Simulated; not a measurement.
`C=[CH][In]([F])[Cl]` + `O[SiH3]` → `[F][In]([Cl])[O][SiH3]` + `C=C` at 298.15 K and 1 bar (ligand exchange at the In–C bond).

Isolated molecules relaxed with PBE0-D4/def2-TZVP; ΔE leaves out vibrations. CBS: MP2 limit from def2 TZ/QZ plus the TZ coupled-cluster correction, frozen cores. This one scheme is used for every species. def2 core potentials past Kr. For In outer-core shells are correlated without core-valence functions, which leaves a few kJ/mol of doubt a bond. Each species was taken in one conformer, which may not be the lowest.

| species | CCSD(T)/CBS energy (Eh) | H − E (kJ/mol) | S (J/(mol·K)) |
| --- | --- | --- | --- |
| `C=[CH][In]([F])[Cl]` | -827.35046 | 138.6 | 374.8 |
| `O[SiH3]` | -366.69042 | 113.5 | 257.8 |
| `[F][In]([Cl])[O][SiH3]` | -1115.57293 | 108.4 | 411.4 |
| `C=C` | -78.48111 | 144.6 | 218.9 |

H − E and S are ideal-gas, rigid-rotor, harmonic terms from PBE0-D4/def2-TZVP, for one conformer and one mirror image of each species. 1 Eh = 2625.50 kJ/mol, R = 8.31446 J/(mol·K).

Problem. By hand: ΔE, ΔH, ΔS and ΔG.

Solution. ΔE = (-1115.57293) + (-78.48111) − (-827.35046) − (-366.69042) = -0.01316 Eh = -34.6 kJ/mol. Δ(H − E) = 108.4 + 144.6 − 138.6 − 113.5 = 0.9, so ΔH = -33.7 kJ/mol. ΔS = 411.4 + 218.9 − 374.8 − 257.8 = -2.3 J/(mol·K). ΔG = -33.7 − 298.15 × (-2.3)/1000 = -33.0 kJ/mol.

Problem. By hand: the equilibrium constant, and the temperature at which ΔG would vanish if ΔH and ΔS stayed fixed.

Solution. log₁₀ K = −ΔG/(RT ln 10) = 5.8. ΔG = 0 at ΔH/ΔS = 14652 K, far beyond where these terms or the molecules hold.

The number of gas molecules stays the same, so ΔS is small and ΔH decides. A doubt of 5 kJ/mol in ΔE shifts log₁₀ K by 0.9 here. Other conformers and mirror images would add mixing entropy, several J/(mol·K) or more a flexible species. Modes under 60 cm⁻¹, often nearly free rotors, make the harmonic entropy too high. These are equilibria of isolated gas molecules and say nothing of rates. Largest T1 diagnostic: 0.015 (customary marks: 0.02 for closed shells, 0.045 for open ones).

Wall-clock times of runs on species here (6 to 8 atoms): PBE0-D4/def2-TZVP relaxation (4 runs), 2.9 to 54 s each; PBE0-D4/def2-TZVP vibrational analysis (4 runs), 12 s to 2.3 min each. They ran on 2 to 4 threads of AMD EPYC 7R13 (where recorded). Some hosts were shared, and the program was a development build.
